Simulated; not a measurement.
A set of 12 reactions (ligand exchange), with CCSD(T)/CBS values in kJ/mol:

```csv
reaction,ΔE
`O[SiH](O)S[SiH](O)Cl` + `CN[SiH2]F` → `CN([SiH2]F)[SiH](O)O` + `O[SiH](S)Cl`,3.5
`N[SiH2]O[SiH](N)Cl` + `N[SiH](O)F` → `N[SiH2]O[SiH](N)F` + `N[SiH](O)Cl`,-0.4
`C=[N][GeH]([F])[Cl]` + CH₃NH₂ → `C[NH][GeH]([F])[Cl]` + `C=N`,-9.3
`[CH3][SbH][SiH3]` + `C=C[SiH2]O` → `C=C[SiH2]O[SiH3]` + `[CH3][SbH2]`,-69.9
`B[SiH]1BO1` + `C[NH][ZnH]` → `B[N](C)[ZnH]` + `B1O[SiH2]1`,-167.7
`N[SiH](N)O` + HCl → `N[SiH](O)Cl` + NH₃,-43.0
`[SiH3]C[SiH](Cl)Cl` + H–F → `F[SiH3]` + `C[SiH](Cl)Cl`,-122.4
`N[Si](Cl)(Cl)Cl` + `N=C=O` → `O=C=N[Si](Cl)(Cl)Cl` + NH₃,-25.1
`[CH3][Al]([CH3])[O]B(O)O` + `[SiH3][TeH]` → `OB(O)[Te][SiH3]` + `[CH3][Al]([CH3])[OH]`,89.1
`[BH2][Al]([NH2])[NH2]` + `O[CH2][GeH3]` → `BO[CH2][GeH3]` + `[NH2][AlH][NH2]`,-185.5
`B[SiH2]Cl` + `O[SiH2]F` → `F[SiH2]O[SiH2]Cl` + BH₃,-136.0
`CCB(F)F` + `O[SiH3]` → `FB(F)O[SiH3]` + `CC`,-123.2
```

Gas-phase electronic energies from the program, PBE0-D4/def2-TZVP geometries. CCSD(T)/CBS adds triple-zeta CCSD(T) − MP2 to the extrapolated MP2 energy (def2 sets, frozen cores). This one scheme is used for every species. Functionals use def2-TZVPP. B3LYP here is the variant with VWN-RPA as its local correlation; programs differ in this. Elements past krypton have def2 core potentials. For Ge, Sb, Te outer-core shells are correlated without core-valence functions, which leaves a few kJ/mol of doubt a bond. Scalar relativity is left out up to krypton. One conformer a species, not always the lowest.

Question: Give the mean, mean absolute and largest difference (level minus CCSD(T)/CBS, kJ/mol) for: PBE-D4, r2SCAN-D4, B3LYP-D4, ωB97X-V, ωB97M-V, B2PLYP, PBE, B3LYP, SCS-MP2/def2-TZVPP, CCSD/def2-TZVPP, MP2/def2-QZVPP, HF/CBS(def2), MP2/CBS(def2), CCSD/CBS(def2). (Best estimate.)

Answer: the program gave:
```json
{"level": "PBE-D4", "mean": "6.8", "mean absolute": "9.4", "largest": "25.2"}
{"level": "r2SCAN-D4", "mean": "1.1", "mean absolute": "3.9", "largest": "8.8"}
{"level": "B3LYP-D4", "mean": "-0.8", "mean absolute": "3.5", "largest": "-7.9"}
{"level": "ωB97X-V", "mean": "0.3", "mean absolute": "2.3", "largest": "6.1"}
{"level": "ωB97M-V", "mean": "-0.8", "mean absolute": "2.6", "largest": "-6.8"}
{"level": "B2PLYP", "mean": "-2.3", "mean absolute": "3.9", "largest": "-14.0"}
{"level": "PBE", "mean": "6.9", "mean absolute": "9.3", "largest": "29.2"}
{"level": "B3LYP", "mean": "-0.6", "mean absolute": "5.7", "largest": "-19.6"}
{"level": "SCS-MP2/def2-TZVPP", "mean": "-4.5", "mean absolute": "5.5", "largest": "-11.4"}
{"level": "CCSD/def2-TZVPP", "mean": "-1.5", "mean absolute": "4.1", "largest": "11.5"}
{"level": "MP2/def2-QZVPP", "mean": "-3.2", "mean absolute": "3.9", "largest": "-9.3"}
{"level": "HF/CBS(def2)", "mean": "-7.6", "mean absolute": "14.4", "largest": "39.3"}
{"level": "MP2/CBS(def2)", "mean": "-2.6", "mean absolute": "4.2", "largest": "-10.2"}
{"level": "CCSD/CBS(def2)", "mean": "-0.5", "mean absolute": "2.1", "largest": "6.7"}
```

The largest T1 diagnostic in the set is 0.021, for `B[SiH]1BO1` (customary mark 0.02).

CCSD(T)/CBS is a level of theory with its own doubt, and the functionals carry their triple-zeta basis error, so these figures describe this set and don't rank the functionals.

Wall times of runs on species here (2 to 15 atoms): PBE-D4/def2-TZVPP single point (46 runs), 0.2 to 14 s each on 2 to 4 threads, plus one NVIDIA H100 GPU for 5 of the runs; B3LYP-D4/def2-TZVPP single point (46 runs), 0.25 to 12 s each on 2 to 4 threads, plus one NVIDIA H100 GPU for 5 of the runs; wB97X-V/def2-TZVPP single point (46 runs), 0.4 to 18 s each on 2 to 4 threads, plus one NVIDIA H100 GPU for 5 of the runs; MP2/def2-QZVPP single point (34 runs), 4 to 44 s each on 2 to 4 threads, plus one NVIDIA H100 GPU for 6 of the runs; PBE0-D4/def2-TZVP relaxation (46 runs), 0.65 s to 2.4 min each on 2 to 4 threads, plus one NVIDIA H100 GPU for 6 of the runs; PBE0-D4/def2-TZVP vibrational analysis (39 runs), 1.2 s to 4.7 min each on 2 to 4 threads, plus one NVIDIA H100 GPU for one of the runs. They ran on various AMD EPYC, Arm Neoverse and Intel Xeon processors (where recorded). Some hosts and some GPUs were shared with other jobs. The program was a development build.
